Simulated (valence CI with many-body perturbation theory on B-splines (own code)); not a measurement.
**E1 transitions of Cn99+**

Calculated by configuration interaction combined with many-body perturbation theory (CI+MBPT): three valence electrons over a frozen Dirac-Fock core [Ne], radial functions for each j: 11 s, 11 p, 10 d, 8 f, 5 g, 2 h, with the one-electron correlation potential Σ1, the two-electron term Σ2, the three-electron term Σ3, Breit, model QED; selected CI, second order for the rest, scaled by the run's own slope (own B-spline code, finite nucleus).

The last digits are not significant, and no measured levels were compared; by estimate large intervals hold to a few tenths of a per cent, small ones and those within an open d or f shell to about a per cent. The start configuration was taken from a lighter ion of the sequence.

Lines 101 to 150 of 575 in falling wavelength, among levels below 11639 eV, chosen from the strongest by gf and those to the six lowest levels. Wavelengths and rates use the calculated energies. Electric multipoles are in the length gauge with retardation, E1 and E2 with the static RPA response of the core. Weak lines are less certain than strong ones. Lines between different terms over intervals too small for the method are left out, as are lines whose strength nearly cancels. The highest levels of a list are the least certain.

Levels are named by their leading jj configuration (3d3/2^4 stands for four electrons in 3d with j = 3/2), which in mixed levels can hold well under half, so a name can repeat and another be missing. Letters in brackets count levels of one name in rising energy.

```csv
λ vac (nm),Upper,Lower,A (s⁻¹),S (a.u.) with core polarisation,S without
1.340,(3p3/2 3d5/2^2) J=3/2 [a],(3p3/2^2 3d5/2) J=5/2 [a],2.99e+12,1.42e-02,1.43e-02
1.340,(3p3/2 3d3/2 3d5/2) J=1/2 [b],(3p3/2^2 3d3/2) J=3/2 [b],3.38e+12,8.03e-03,8.09e-03
1.339,(3p3/2 3d5/2^2) J=1/2,(3p3/2^2 3d5/2) J=1/2,5.80e+12,1.38e-02,1.39e-02
1.338,(3d3/2^2 3d5/2) J=3/2,(3p3/2 3d3/2^2) J=3/2 [a],1.67e+12,7.91e-03,7.97e-03
1.338,(3p3/2 3d5/2^2) J=3/2 [b],(3p3/2^2 3d5/2) J=5/2 [b],2.51e+12,1.19e-02,1.20e-02
1.338,(3p1/2 3p3/2 3d5/2) J=3/2 [b],(3p1/2 3p3/2^2) J=1/2,1.94e+12,9.18e-03,9.25e-03
1.337,(3s 3p3/2 3d5/2) J=5/2 [b],(3s 3p3/2^2) J=3/2,4.95e+12,3.51e-02,3.53e-02
1.337,(3p1/2 3d3/2 3d5/2) J=7/2 [a],(3p1/2 3p3/2 3d3/2) J=5/2 [a],1.94e+12,1.83e-02,1.84e-02
1.337,(3p1/2 3d3/2 3d5/2) J=3/2 [a],(3p1/2 3p3/2 3d3/2) J=3/2 [a],1.71e+12,8.08e-03,8.14e-03
1.337,(3s 3d5/2^2) J=1/2,(3s 3p3/2 3d5/2) J=3/2 [b],3.86e+12,9.11e-03,9.18e-03
1.337,(3p1/2 3d3/2 3d5/2) J=1/2,(3p1/2 3p3/2 3d3/2) J=1/2 [a],2.56e+12,6.03e-03,6.08e-03
1.337,(3s 3p1/2 3d5/2) J=5/2 [b],(3s 3p1/2 3p3/2) J=3/2 [b],1.80e+12,1.27e-02,1.28e-02
1.336,(3s 3d3/2 3d5/2) J=3/2 [b],(3s 3p3/2 3d3/2) J=3/2 [b],1.39e+12,6.54e-03,6.59e-03
1.336,(3s 3d3/2 3d5/2) J=5/2 [a],(3s 3p3/2 3d3/2) J=3/2 [a],2.60e+12,1.84e-02,1.85e-02
1.335,(3p3/2^2 3d5/2) J=5/2 [b],(3p3/2^3) J=3/2,5.89e+12,4.15e-02,4.18e-02
1.335,(3p3/2 3d3/2 3d5/2) J=9/2 [b],(3p3/2^2 3d3/2) J=7/2,5.06e+12,5.93e-02,5.98e-02
1.334,(3s 3d5/2^2) J=5/2,(3s 3p3/2 3d5/2) J=3/2 [a],9.18e+11,6.45e-03,6.50e-03
1.334,(3p3/2 3d3/2 3d5/2) J=3/2 [b],(3p3/2^2 3d3/2) J=1/2,2.90e+12,1.36e-02,1.37e-02
1.334,(3p1/2 3p3/2 3d5/2) J=5/2 [a],(3s 3p3/2 3d3/2) J=5/2 [a],1.57e+12,1.10e-02,1.11e-02
1.331,(3s 3p1/2 3d5/2) J=3/2,(3s 3p1/2 3p3/2) J=3/2 [b],5.40e+11,2.51e-03,2.53e-03
1.331,(3s^2 3d5/2) J=5/2,(3s^2 3p3/2) J=3/2,3.21e+12,2.24e-02,2.26e-02
1.330,(3p1/2 3d3/2 3d5/2) J=5/2 [a],(3p1/2 3p3/2 3d3/2) J=5/2 [a],1.08e+12,7.55e-03,7.61e-03
1.329,(3p3/2 3d5/2^2) J=3/2 [b],(3p3/2^2 3d5/2) J=3/2,5.57e+12,2.58e-02,2.60e-02
1.329,(3s 3p1/2 3d5/2) J=7/2,(3s 3p1/2 3p3/2) J=5/2,2.77e+12,2.56e-02,2.58e-02
1.327,(3s 3p3/2 3d5/2) J=7/2 [a],(3s 3p3/2^2) J=5/2,3.77e+12,3.48e-02,3.50e-02
1.326,(3p1/2^2 3d5/2) J=5/2,(3p1/2^2 3p3/2) J=3/2,1.90e+12,1.31e-02,1.32e-02
1.325,(3p1/2 3p3/2 3d5/2) J=5/2 [b],(3p1/2 3p3/2^2) J=3/2,3.86e+12,2.66e-02,2.68e-02
1.325,(3p3/2 3d3/2 3d5/2) J=5/2 [c],(3p3/2^2 3d3/2) J=3/2 [a],2.04e+12,1.40e-02,1.41e-02
1.325,(3s 3p3/2 3d5/2) J=3/2 [b],(3s 3p3/2^2) J=1/2,2.51e+12,1.15e-02,1.16e-02
1.324,(3p1/2 3d3/2 3d5/2) J=5/2 [b],(3s 3d3/2^2) J=3/2,1.13e+12,7.75e-03,7.81e-03
1.322,(3s 3p1/2 3d5/2) J=5/2 [a],(3s 3p1/2 3p3/2) J=3/2 [a],2.99e+12,2.05e-02,2.06e-02
1.320,(3p1/2 3d3/2 3d5/2) J=7/2 [b],(3p1/2 3p3/2 3d3/2) J=5/2 [b],2.20e+12,1.99e-02,2.01e-02
1.316,(3p1/2 3p3/2 3d5/2) J=7/2 [b],(3s 3p3/2 3d3/2) J=5/2 [a],3.35e+12,3.01e-02,3.03e-02
1.315,(3p1/2 3d3/2 3d5/2) J=3/2 [b],(3p1/2 3p3/2 3d3/2) J=1/2 [b],1.68e+12,7.53e-03,7.58e-03
1.314,(3p1/2 3d5/2^2) J=1/2,(3p1/2 3p3/2 3d5/2) J=3/2 [b],3.81e+12,8.53e-03,8.59e-03
1.314,(3p3/2 3d3/2 3d5/2) J=3/2 [b],(3p3/2^2 3d3/2) J=3/2 [a],1.70e+12,7.62e-03,7.68e-03
1.313,(3s 3d3/2 3d5/2) J=3/2 [a],(3s 3p3/2 3d3/2) J=1/2 [a],1.97e+12,8.79e-03,8.86e-03
1.313,(3p1/2 3d5/2^2) J=7/2,(3p1/2 3p3/2 3d5/2) J=7/2 [a],1.26e+12,1.13e-02,1.14e-02
1.310,(3p1/2 3d5/2^2) J=3/2,(3p1/2 3p3/2 3d5/2) J=3/2 [a],3.00e+12,1.33e-02,1.34e-02
1.306,(3p1/2 3d5/2^2) J=9/2,(3p1/2 3p3/2 3d5/2) J=9/2,1.26e+12,1.38e-02,1.39e-02
1.306,(3p1/2 3d5/2^2) J=5/2,(3p1/2 3p3/2 3d5/2) J=5/2 [a],2.97e+12,1.96e-02,1.97e-02
1.302,(3s 3p1/2 3d5/2) J=5/2 [b],(3s 3p1/2 3p3/2) J=5/2,5.46e+11,3.57e-03,3.60e-03
1.302,(3s 3d5/2^2) J=5/2,(3s 3p3/2 3d5/2) J=5/2 [a],3.84e+12,2.52e-02,2.53e-02
1.300,(3s 3d5/2^2) J=3/2,(3s 3p3/2 3d5/2) J=3/2 [a],2.26e+12,9.80e-03,9.88e-03
1.298,(3s 3d3/2 3d5/2) J=9/2,(3s 3p3/2 3d3/2) J=7/2,2.82e+12,3.05e-02,3.07e-02
1.297,(3s 3p1/2 3d5/2) J=3/2,(3s 3p1/2 3p3/2) J=5/2,6.04e+10,2.60e-04,2.63e-04
1.289,(3s 3d5/2^2) J=9/2,(3s 3p3/2 3d5/2) J=9/2,1.70e+12,1.80e-02,1.81e-02
1.278,(3s 3p3/2 3d5/2) J=7/2 [b],(3s 3p3/2^2) J=5/2,1.38e+12,1.13e-02,1.14e-02
1.277,(3p3/2 3d5/2^2) J=7/2 [b],(3p3/2^2 3d5/2) J=7/2,2.10e+12,1.73e-02,1.74e-02
1.260,(3s 3p1/2 3d5/2) J=5/2 [b],(3s 3p1/2 3p3/2) J=3/2 [a],4.10e+09,2.43e-05,2.45e-05
```

Timing: the run behind this took 93 s (wall time) on one thread of Intel Xeon Platinum 8259CL (Skylake/Cascade Lake). The host was shared with other jobs, which can slow a run.
